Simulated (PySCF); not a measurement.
Run record: geometry optimisation, `BOBC#CC`.

Computed with PBE0-D3(BJ)/def2-SVP geometry optimisation, gas phase (PySCF 2.14.0). Start geometry: GFN2-xTB. The input is one job of a driver script: a line of settings, then coordinates in Å.

Command:
```bash
OMP_NUM_THREADS=1 python probes_run.py task.json out
```

Input:
```
{"job": {"xc": "PBE0", "basis": "def2-SVP", "d3": "d3bj", "grid": 1, "shake": 0.01, "kind": "geom"}, "charge": 0, "multiplicity": 1}
B      3.039040     0.506920     0.718860
O      2.072370     0.000280    -0.000510
B      1.096350    -0.523930    -0.715650
C     -0.309740    -0.323090    -0.317060
C     -1.503280    -0.183930    -0.019830
C     -2.895850    -0.001580     0.343220
H      3.415530     1.617830     0.461230
H      3.502850    -0.075920     1.603770
H      1.383650    -1.155130    -1.646820
H     -3.428600    -0.951380     0.234230
H     -3.357470     0.738850    -0.293800
H     -2.975160     0.322800     1.388060
```

Question: Give the output.

Answer: 
```
step   0  E = -242.38998531  max force = 0.063115
step   1  E = -242.39502561  max force = 0.013713
step   2  E = -242.39556049  max force = 0.006854
step   3  E = -242.39605531  max force = 0.011944
step   4  E = -242.39625449  max force = 0.003259
step   5  E = -242.39635225  max force = 0.001324
step   6  E = -242.39636032  max force = 0.000323
optimisation converged
```

Energies in Eh; «max force» is the largest Cartesian gradient component in Eh/bohr.

Question: Give the first gradient maximum in eV/Å.

Answer: With 1 Eh/bohr = 51.422 eV/Å, 3.246 eV/Å.

Question: How much energy does the optimisation release, in kcal/mol?

Answer: E(step 0) − E(last step) = 0.006375 Eh, which is 4.0 kcal/mol.

Summary of the converged run: final energy -242.39636 Eh after 6 steps; dipole 2.08 D.

Question: Give the final coordinates.

Answer: 0.043 Å rms from the input after alignment:
```
atom  x, y, z in Å
B1     3.1089    0.4698    0.5971
O2     2.0957   -0.0471   -0.0946
B3     1.0559   -0.5643   -0.7670
C4    -0.3706   -0.3215   -0.2922
C5    -1.5273   -0.1504    0.0571
C6    -2.8998    0.0601    0.4733
H7     3.5112    1.5742    0.3063
H8     3.5940   -0.1856    1.4923
H9     1.2935   -1.2226   -1.7539
H10   -3.4872   -0.8670    0.3830
H11   -3.3803    0.8221   -0.1608
H12   -2.9557    0.4048    1.5174
```

Question: Estimate the wall time. Hardware: an Arm Neoverse V2 with one thread, shared host. And the peak memory of the process?

Answer: About 29 s, with 0.45 GiB resident at the peak, the Python interpreter and its libraries included.
Labels such as C1 count atoms from 1, the log's own numbers from 0.
